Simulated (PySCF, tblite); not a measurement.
o-anisoyl chloride, C8H7ClO2.
Z-matrix (Å and degrees, GFN2-xTB geometry), rows numbered from 1:
```
C 
O   1  1.4094
C   2  1.3406  1  119.88
C   3  1.3956  2  123.94  1     1.51
C   4  1.3809  3  120.83  2  -179.54
C   5  1.3865  4  120.59  3    -0.03
C   6  1.3781  5  119.52  4    -0.28
C   7  1.3960  6  121.25  5     0.22
C   8  1.4572  3  118.15  2    -0.27
O   9  1.1870  8  129.20  3     0.58
Cl  9  1.7937  8  113.68  3  -179.38
H   1  1.0886  2  105.16  3   178.56
H   1  1.0945  2  111.50  3    60.09
H   1  1.0944  2  111.68  3   -63.00
H   4  1.0782  3  120.04  2     0.44
H   5  1.0798  4  119.26  3   179.90
H   6  1.0784  5  120.36  4   179.69
H   7  1.0778  6  119.86  5  -179.92
```

Method: PBE0/pcSseg-1 in PySCF (dipole) on a GFN2-xTB geometry, gas phase.

Masses are those of the commonest isotopes; rigid-rotor values at the optimised geometry. The values belong to one conformer with, in the numbering `[CH3:1][O:2][c:3]1[cH:4][cH:5][cH:6][cH:7][c:8]1[C:9](=[O:10])[Cl:11]`, C1–O2–C3–C4 2°, C7–C8–C9–O10 -179°.

Task: What are A, B and C (cm⁻¹)?

Result: Ia = 364.76, Ib = 623.36, Ic = 984.87 u·Å²; 505379 MHz·u·Å²/I gives 1385, 810.7 and 513.1 MHz, that is A = 0.04622, B = 0.02704, C = 0.01712 cm⁻¹.

Task: What kind of rotor is it?

Result: An asymmetric top: κ = (2 × 810.7 − 1385 − 513.1)/(1385 − 513.1) = -0.32.

Task: What does the inertial defect say?

Result: Not planar: Δ = Ic − Ia − Ib = -3.26 u·Å². For a rigid frame Δ = −2 Σ m c², so Σ m c² = 1.63 u·Å² lies off the ab plane: 1.62 from hydrogen and 0.01 from heavier atoms. The atom farthest from that plane is 0.91 Å away.

Task: Give the coordinates in the principal-axis frame, origin at the centre of mass.

Result: The sense of each axis is arbitrary; atoms in the order of the calculation.
| atom | mass (u) | a (Å) | b (Å) | c (Å) |
| --- | --- | --- | --- | --- |
| C1 | 12.000 | 2.587 | -2.163 | 0.015 |
| O2 | 15.995 | 1.303 | -1.582 | -0.010 |
| C3 | 12.000 | 1.174 | -0.248 | -0.009 |
| C4 | 12.000 | 2.251 | 0.640 | -0.015 |
| C5 | 12.000 | 2.043 | 2.005 | -0.005 |
| C6 | 12.000 | 0.757 | 2.523 | 0.012 |
| C7 | 12.000 | -0.321 | 1.664 | 0.012 |
| C8 | 12.000 | -0.144 | 0.279 | 0.000 |
| C9 | 12.000 | -1.259 | -0.658 | 0.002 |
| O10 | 15.995 | -1.242 | -1.845 | 0.006 |
| Cl11 | 34.969 | -2.868 | 0.136 | -0.004 |
| H12 | 1.008 | 2.413 | -3.237 | 0.035 |
| H13 | 1.008 | 3.144 | -1.868 | 0.910 |
| H14 | 1.008 | 3.164 | -1.907 | -0.879 |
| H15 | 1.008 | 3.261 | 0.263 | -0.028 |
| H16 | 1.008 | 2.895 | 2.668 | -0.008 |
| H17 | 1.008 | 0.599 | 3.589 | 0.025 |
| H18 | 1.008 | -1.323 | 2.061 | 0.023 |

Task: List the rotational levels J(Ka,Kc) to J = 2 (MHz).

Result: Above 0(0,0):
J = 1: 1(0,1) 1324, 1(1,1) 1899, 1(1,0) 2196
J = 2: 2(0,2) 3883, 2(1,2) 4249, 2(1,1) 5142, 2(2,1) 6866, 2(2,0) 6955

Task: Which types of transition are allowed, and where do some lines up to J = 4 fall?

Result: The dipole components are |μa| = 5.00 D, |μb| = 1.81 D, |μc| = 0.03 D. The squared components, which scale the intensities, stand as 1.00 : 0.13 : 0.00 (a : b : c). Some lines, for components of 0.1 D or more:

| type | branch | J(Ka,Kc) | MHz | lower level (cm⁻¹) |
| --- | --- | --- | --- | --- |
| a | Q | 3(2,1) ← 3(2,2) | 403 | 0.361 |
| a | Q | 2(1,1) ← 2(1,2) | 893 | 0.142 |
| b | Q | 2(1,1) ← 2(0,2) | 1259 | 0.130 |
| a | R | 1(0,1) ← 0(0,0) | 1324 | 0.000 |
| b | Q | 2(2,0) ← 2(1,1) | 1813 | 0.172 |
| b | R | 2(0,2) ← 1(1,1) | 1984 | 0.063 |
| a | R | 2(1,2) ← 1(1,1) | 2350 | 0.063 |
| b | R | 4(2,2) ← 3(3,1) | 2583 | 0.484 |
| b | R | 2(1,2) ← 1(0,1) | 2925 | 0.044 |
| b | Q | 3(2,2) ← 3(1,3) | 3113 | 0.258 |
| b | Q | 3(3,0) ← 3(2,1) | 3282 | 0.375 |
| b | Q | 3(3,1) ← 3(2,2) | 3667 | 0.361 |
| b | R | 3(1,3) ← 2(0,2) | 3842 | 0.130 |
| b | Q | 4(3,2) ← 4(2,3) | 3876 | 0.536 |
| b | R | 4(1,3) ← 3(2,2) | 4310 | 0.361 |
| a | R | 3(1,2) ← 2(1,1) | 4351 | 0.172 |
| b | R | 4(0,4) ← 3(1,3) | 4485 | 0.258 |
| b | R | 4(1,4) ← 3(0,3) | 4747 | 0.252 |
| b | Q | 4(4,0) ← 4(3,1) | 4836 | 0.669 |
| a | R | 4(2,3) ← 3(2,2) | 5225 | 0.361 |
| a | R | 4(3,2) ← 3(3,1) | 5433 | 0.484 |
| a | R | 4(3,1) ← 3(3,0) | 5532 | 0.484 |
| a | R | 4(2,2) ← 3(2,1) | 5848 | 0.375 |
| b | R | 3(3,1) ← 2(2,0) | 7550 | 0.232 |

Its lowest GFN2-xTB frequency is 4i cm⁻¹, too small to tell a flat minimum from a shallow saddle. These are rigid-rotor constants of the computed structure; measured ground-state constants (B0) also hold zero-point vibration. A rigid rotor knows nothing of internal rotation, which can split or shift real lines. Quadrupole hyperfine structure (35Cl) is left out.

The run took 64 s on an x86-64 server with one thread, shared host. This is the PBE0/pcSseg-1 job that gave the dipole, with the shieldings it also computed.
